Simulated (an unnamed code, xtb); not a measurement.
Spectroscopic constants of AsC, multiplicity 2 (lowest of 2S+1 = 2, 4 at CCSD(T)/def2-TZVPP on PBE0 minima; our sources give no spin for the ground state, which may be another). No spin–orbit coupling. As is treated without relativity. The T1 diagnostic near the minimum is 0.076, so single-reference values are doubtful.

The constants come from a fifth-degree fit in 1/R (seven points, main isotopes). In def2 and cc sets the state is the lowest found near the PBE0 minimum, followed along R.

Codes used: unnamed code (Gaussian orbitals); xtb for the GFN methods. Values without a source in brackets are computed. The GFN methods have no spin term and hold the electronic entropy of 300 K.

```csv
level,r_e (Å),ω_e (cm⁻¹),B_e (cm⁻¹),α_e (cm⁻¹),dipole (D)
GFN1-xTB,1.651,1284,0.598,0.0045,-
GFN2-xTB,1.671,1223,0.584,0.0047,-
SVWN5/def2-TZVPP,1.666,1065,0.588,0.0038,1.46
PBE/def2-TZVPP,1.683,1033,0.576,0.0038,1.46
```

The unnamed code is a program for electronic structure.
